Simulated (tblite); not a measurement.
Species: C₇H₁₂FP.
Geometry (GFN2-xTB, Å), atoms numbered from 1 in this order:
```xyz
21
C7H12FP angstrom
C      3.0804    0.5253    0.8078
C      1.9739   -0.1669    0.0866
C      1.0186    0.4551   -0.5922
P     -0.2992   -0.2991   -1.5932
C     -0.6863   -1.8408   -0.5902
C     -1.4965   -1.0222    0.4079
F     -2.6250   -1.6613    0.8805
C     -1.7832    0.1735   -0.4997
C     -1.8629    1.5388    0.1504
H      3.0208    1.6036    0.6802
H      3.0382    0.2923    1.8722
H      4.0434    0.1776    0.4346
H      1.9862   -1.2466    0.1574
H      1.0514    1.5356   -0.6934
H     -1.3393   -2.4949   -1.1694
H      0.1393   -2.4242   -0.1903
H     -0.9160   -0.7391    1.2921
H     -2.6916   -0.0268   -1.0767
H     -2.7402    1.5905    0.7938
H     -0.9795    1.7298    0.7572
H     -1.9412    2.3167   -0.6067
```

Level: GFN2-xTB in tblite, geometry and Hessian alike; calculated harmonic values, unscaled, isolated species. Errors from tens to a few hundred cm⁻¹ against measured bands are possible. One conformer, not necessarily the lowest.

Harmonic wavenumbers (cm⁻¹): 41.5, 67.1, 119.7, 163.2, 174.1, 187.9, 240.8, 259.8, 286.4, 330.7, 375.1, 410.3, 490.7, 504.2, 667.7, 696.1, 721.0, 772.3, 799.1, 881.0, 975.3, 984.8, 995.7, 1011.4, 1019.6, 1029.5, 1080.1, 1104.6, 1131.7, 1134.4, 1157.8, 1162.1, 1222.2, 1235.7, 1283.3, 1286.7, 1322.9, 1399.5, 1403.3, 1434.2, 1473.6, 1479.9, 1488.0, 1495.5, 1676.3, 2931.3, 2940.1, 2988.9, 2994.7, 3006.8, 3009.1, 3010.9, 3014.1, 3023.9, 3028.1, 3038.7, 3058.5.

A = 1968, B = 841.7, C = 808.5 MHz; mass 146.066 u (most abundant isotopes); point group C1, symmetry number 1.

Q: What is the zero-point energy?

A: Half the sum of the wavenumbers: 37611 cm⁻¹ = 107.53 kcal/mol.

Q: Entropy at 350 K, 1 bar (ideal gas, RRHO, classical rotation)?

A: Translation 41.67, rotation 30.34, vibration 37.71: S = 109.7 cal/(mol K).

Q: And Cp and H(350 K) − H(0)?

A: Cp = 47.20 cal/(mol K), of which vibrations give 39.25 (their classical limit is 57 R = 113.3); H(350 K) − H(0) = 9.73 kcal/mol without the zero-point energy, 6.95 from vibrations.

Q: Which modes carry the vibrational entropy at 350 K?

A: 41.5 cm⁻¹: 5.50; 67.1 cm⁻¹: 4.55; 119.7 cm⁻¹: 3.42; 163.2 cm⁻¹: 2.82; 174.1 cm⁻¹: 2.69; 187.9 cm⁻¹: 2.55 cal/(mol K); the other 51 give 16.18 together.

Q: What must be added to the electronic energy to get the Gibbs energy at 350 K and 1 bar?

A: ZPE + [H(350 K) − H(0)] − T·S = 107.53 + 9.73 − 38.40 = 78.86 kcal/mol.

Hindered rotation and anharmonicity are outside this model. Other conformers, if any are populated, would add a mixing term that is left out. The structure is chiral; the term R ln 2 for an equal mix with its mirror image is left out.
